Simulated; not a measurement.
Calculated with an electronic-structure code (gas phase, PBE0-D4/def2-TZVP geometries, no zero-point term in ΔE). CCSD(T)/CBS is the MP2 limit (def2-TZVPP, def2-QZVPP) plus CCSD(T) − MP2 in def2-TZVPP, frozen cores. This one scheme is used for every species. DFT in def2-TZVPP. B3LYP here is the variant with VWN-RPA as its local correlation; programs differ in this. HSE06 is defined as in plane-wave codes. For Se outer-core shells are correlated without core-valence functions, which leaves a few kJ/mol of doubt a bond. Scalar relativity is left out up to krypton.

Reaction (hydrogenolysis of a C–C bond): `CC([SiH3])=[Se]` + H₂ → `[SiH3]C=[Se]` + CH₄

`CC([SiH3])=[Se]`:

Cartesian coordinates in Å:
```
C 0.718 -0.352 1.205
C -0.447 0.221 0.477
Si -0.412 0.201 -1.406
Se -1.845 0.910 1.305
H 0.598 -0.293 2.287
H 1.637 0.171 0.912
H 0.864 -1.399 0.912
H -1.637 0.809 -1.966
H -0.273 -1.211 -1.861
H 0.797 0.942 -1.864
```

H₂:

Cartesian coordinates in Å:
```
H -0.048 0.098 -0.357
H 0.048 -0.098 0.357
```

`[SiH3]C=[Se]`:

Z-matrix (Å, degrees):
```
Si
C 1 1.871
H 1 1.489 2 108.7
H 1 1.489 2 108.8 3 117.3
H 1 1.480 2 109.8 3 -121.3
Se 2 1.754 1 124.0 3 120.7
H 2 1.092 1 118.4 3 -59.2
```

CH₄:

Cartesian coordinates in Å:
```
C 0.000 0.000 0.000
H 0.636 0.413 -0.782
H -0.945 0.542 0.023
H 0.499 0.099 0.964
H -0.190 -1.053 -0.205
```

```
             level  ΔE (kJ/mol)  difference from CCSD(T)/CBS
       LDA (SPW92)        -34.6                         13.0
            PBE-D4        -40.9                          6.7
         revPBE-D4        -36.0                         11.6
           BLYP-D4        -44.0                          3.6
            B97M-V        -52.5                         -4.9
           PBE0-D4        -44.8                          2.8
        r2SCANh-D4        -44.9                          2.7
        r2SCAN0-D4        -46.6                          1.0
          HSE06-D4        -44.9                          2.7
          BHLYP-D4        -52.6                         -5.0
      CAM-B3LYP-D4        -51.4                         -3.8
           ωB97X-V        -48.4                         -0.8
           ωB97M-V        -48.5                         -0.9
            B2PLYP        -53.8                         -6.2
          PBE-QIDH        -47.7                         -0.1
               PBE        -47.8                         -0.2
            revPBE        -53.0                         -5.4
              BLYP        -58.6                        -11.0
            r2SCAN        -45.6                          2.0
              PBE0        -50.9                         -3.3
             B3LYP        -59.2                        -11.6
           r2SCANh        -46.9                          0.7
           r2SCAN0        -48.8                         -1.2
             HSE06        -50.7                         -3.1
         CAM-B3LYP        -57.7                        -10.1
           LC-ωPBE        -53.3                         -5.7
RPA@PBE/def2-TZVPP        -51.3                         -3.7
       HF/def2-SVP        -71.3                        -23.7
     CCSD/def2-SVP        -56.0                         -8.4
  CCSD(T)/def2-SVP        -51.5                         -3.9
     HF/def2-TZVPP        -70.7                        -23.1
    MP2/def2-TZVPP        -43.2                          4.4
SCS-MP2/def2-TZVPP        -50.2                         -2.6
   CCSD/def2-TZVPP        -55.4                         -7.8
CCSD(T)/def2-TZVPP        -50.4                         -2.8
     HF/def2-QZVPP        -70.6                        -23.0
SCS-MP2/def2-QZVPP        -48.7                         -1.1
      HF/CBS(def2)        -70.6                        -23.0
     MP2/CBS(def2)        -40.3                          7.3
    CCSD/CBS(def2)        -52.6                         -5.0
       CCSD(T)/CBS        -47.6                            0
```

Largest T1 diagnostic among the species: 0.015.

From BLYP to BHLYP (50 % exact exchange), in def2-TZVPP and without D4, ΔE moves by −3.1 kJ/mol. At CCSD(T), def2-SVP lies −4.0 kJ/mol from the extrapolated value and def2-TZVPP −2.9 kJ/mol. In def2-TZVPP, CCSD(T) changes the Hartree–Fock value by +20.3 kJ/mol (the triples alone add +5.0 kJ/mol) and MP2 changes it by +27.5 kJ/mol.

CCSD(T)/CBS has its own doubt, a few kJ/mol and more with outer-core shells, so smaller differences from it don't rank the levels.

Wall times of runs on species here (2 to 10 atoms): BLYP-D4/def2-TZVPP single point (4 runs), 0.1 to 2.9 s each on 2 to 4 threads; CCSD(T)/def2-QZVPP single point (2 runs), 0.15 to 4.8 s each on 2 threads; B3LYP-D4/def2-TZVPP single point (4 runs), 0.1 to 6.5 s each on 2 to 4 threads; LC-wPBE/def2-TZVPP single point (2 runs), 4.4 to 4.8 s each on 2 to 4 threads; wB97M-V/def2-TZVPP single point (4 runs), 0.15 to 16 s each on 2 to 4 threads; PBE0-D4/def2-TZVP vibrational analysis (4 runs), 0.15 s to 2.4 min each on 2 to 4 threads. They ran on Arm Neoverse V1 or Intel Xeon at 2.7 GHz (where recorded). Some hosts were shared, and the program was a development build.
